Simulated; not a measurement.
Reaction (cleavage of the B–Si bond): `CNB[SiH3]` + NH₃ → `CNBN` + SiH₄

Gas-phase electronic energies from the program, PBE0-D4/def2-TZVP geometries. CBS: MP2 limit from def2 TZ/QZ plus the TZ coupled-cluster correction, frozen cores. This one scheme is used for every species. Each species was taken in one conformer, which may not be the lowest.

`CNB[SiH3]`:

```xyz
12

C     1.765   -0.252    1.171
N     0.722    0.183    0.268
B    -0.495   -0.435    0.043
Si   -1.811    0.348   -1.266
H     2.698   -0.451    0.634
H     1.447   -1.169    1.664
H     1.968    0.502    1.937
H     0.948    1.032   -0.230
H    -0.726   -1.442    0.655
H    -2.126   -0.606   -2.369
H    -3.104    0.693   -0.609
H    -1.287    1.598   -1.898
```

NH₃:

Z-matrix (Å, degrees):
```
N
H 1 1.013
H 1 1.013 2 107.1
H 1 1.013 2 107.1 3 -114.5
```

`CNBN`:

```xyz
11

C    -0.790    0.527   -1.452
N    -0.270   -0.297   -0.392
B     0.450    0.162    0.727
N     0.935   -0.699    1.734
H    -0.364    0.266   -2.427
H    -1.881    0.459   -1.533
H    -0.537    1.568   -1.249
H    -0.461   -1.280   -0.502
H     0.660    1.340    0.827
H     0.811   -1.696    1.742
H     1.446   -0.352    2.524
```

SiH₄:

```xyz
5

Si    0.000    0.000    0.000
H     0.034    1.270   -0.768
H    -0.366    0.284    1.410
H     1.338   -0.641   -0.044
H    -1.006   -0.913   -0.598
```

```
    species  MP2/def2-QZVPP energy (Eh)
`CNB[SiH3]`                  -411.34648
        NH₃                   -56.47584
     `CNBN`                  -176.43997
       SiH₄                  -291.42099
```

(1) Work out ΔE.

(2) What do rigid-rotor, harmonic-oscillator terms from PBE0-D4/def2-TZVP frequencies (298.15 K, 1 bar) make of the CCSD(T)/CBS value? (Estimate.)

Largest T1 diagnostic among the species: 0.014.

Answers

(1) ΔE = (-176.43997) + (-291.42099) − (-411.34648) − (-56.47584) = -0.03864 Eh = -101.4 kJ/mol. CCSD(T)/CBS gives -95.0 kJ/mol.

(2) The program gave: ΔZPE = -3.5 kJ/mol, ΔH = -100.5 kJ/mol, ΔS = -14 J/(mol·K), ΔG = -96.4 kJ/mol.

Leaving LDA and LC-ωPBE aside and taking each functional with its dispersion term where it has one, the values, not all of them listed here, spread over 21.1 kJ/mol, from BHLYP-D4 to revPBE-D4. LDA lies −9.4 kJ/mol from PBE without D4. From r2SCAN to r2SCAN0 (25 % exact exchange), in def2-TZVPP and without D4, ΔE moves by −3.6 kJ/mol.

Wall times of runs on species here (4 to 12 atoms): PBE0-D4/def2-TZVPP single point (4 runs), 0.45 to 4.3 s each; BHLYP-D4/def2-TZVPP single point (4 runs), 0.5 to 4.5 s each; LC-wPBE/def2-TZVPP single point (3 runs), 0.75 to 4 s each; CCSD(T)/def2-QZVPP single point (2 runs), 10 to 12 s each; MP2/def2-QZVPP single point (2 runs), 29 to 46 s each; PBE0-D4/def2-TZVP vibrational analysis (4 runs), 7.5 s to 3.5 min each. They ran on 2 threads of AMD EPYC 7R13 or Arm Neoverse V1 (where recorded). Some hosts were shared with other jobs. The program was a development build.
